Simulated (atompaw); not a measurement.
## Building the PAW (atompaw) potential for Ce (Z = 58) (PBE, scalar-relativistic).

Input for atompaw 4.2.0.5:

```
Ce 58
GGA-PBE scalarrelativistic loggrid 2001 logderivrange -5 5 251
6 6 5 4 0 0
6 1 0
5 2 1.5
4 3 0.5
0 0 0
c
c
c
c
v
v
c
c
c
v
v
c
c
v
v
3
3.00 2.20 2.65 2.05
n
n
y
3.6
n
y
1
n
custom rrkj gramschmidtortho besselshape
4 0.5 vpsmatchnc
2.00
2.30
3.00
3.00
3.00
3.00
1.45
1.45
PWSCFOUT
UPFDX 0.0125d0 UPFXMIN -7.d0 UPFZMESH 58.d0
END
```

Command:

```bash
atompaw < Ce.input > Ce.log
```

Resulting log (summary file):

```
[... start of the log left out ...]
         rc =    3.0085632617919149
        irc =         1513
   rc_shape =    2.2082904993137569
    rc_vloc =    2.6656679011497459
    rc_core =    2.0508787396894745
   Vloc: VPS match (norm-conservation) with l= 4;e=   5.0000E-01
   Projector type: RRKJ pseudization + Gram-Schmidt ortho.
   Bessel compensation charge shape zeroed at   2.2083E+00

 Number of basis functions     8
 No.   n  nodes  l      Energy         Cp coeff         Occ
  1    5    4    0   -0.3104376E+01  0.1000000E+01  0.2000000E+01
  2    6    5    0   -0.2849610E+00  0.1176126E-01  0.2000000E+01
  3    5    3    1   -0.1801539E+01  0.1000000E+01  0.6000000E+01
  4    6    4    1   -0.1009520E+00 -0.4833461E+00  0.0000000E+00
  5    5    2    2   -0.2620793E+00  0.1000000E+01  0.1500000E+01
  6  999    3    2    0.3600000E+01  0.2544187E+01  0.0000000E+00
  7    4    0    3   -0.6089992E+00  0.1000000E+01  0.5000000E+00
  8  999    1    3    0.1000000E+01  0.1295688E+00  0.0000000E+00

 Eigenvalues of overlap operator (in the basis of projectors):
    1       -1.21474669E+00
    2        7.50448863E-03
    3        5.08271039E-01
    4        7.57123514E-01
    5        4.56364588E+00
    6        8.52680023E+00
    7        3.18996298E+01
    8        2.11364070E+02

The overlap operator has at least one negative eigenvalue!
It might be not positive definite...
Program is stopping.
This probably means that your projectors are too similar
or that your PAW basis is incomplete.
Advice: try to change your input parameters (f.i. : reference energies).
```

The run stopped because the overlap operator built from these waves and projectors is not positive definite.

The run took about 21 s on one core of a shared server CPU.
